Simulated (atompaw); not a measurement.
## PBE PAW (atompaw) dataset for gadolinium (Gd), scalar-relativistic all-electron reference.

atompaw 4.2.0.5 input, output lines left out:

```
Gd 64
GGA-PBE scalarrelativistic loggrid 2001 logderivrange -6 5 276
6 6 5 4 0 0
6 0 1.5
6 1 0
5 2 1
4 3 7
0 0 0
c
c
c
c
v
v
c
c
c
v
v
c
c
v
v
3
2.60 2.00 2.35 2.15
n
n
y
0.5
n
y
-0.5
n
custom polynom2 7 10 vanderbiltortho sinc
4 0 ultrasoft
1.45
2.60
2.60
2.60
2.60
2.60
0.80
0.80
```

All-electron outer shells of the reference configuration (PBE, scalar-relativistic, ld1.x):

```
shell  level (eV)  outermost node (bohr)  outermost maximum (bohr)
   4p     -279.41                   0.29                      0.54
   4d     -150.73                   0.27                      0.56
   5s      -52.76                   0.65                      1.20
   5p      -30.28                   0.70                      1.35
   4f      -11.71                      –                      0.56
   6s       -6.62                   1.60                      3.29
   5d       -5.34                   0.79                      1.95
   6p       -3.44                   1.91                      4.28
```

(1) Does this generation succeed?

Results:

(1) No. atompaw 4.2.0.5 stopped with "atompaw: The overlap operator has at least one negative eigenvalue!": the overlap operator built from these waves and projectors is not positive definite.

Timing: the atompaw run behind this lasted 8.7 s of wall time on one thread (processor not recorded).
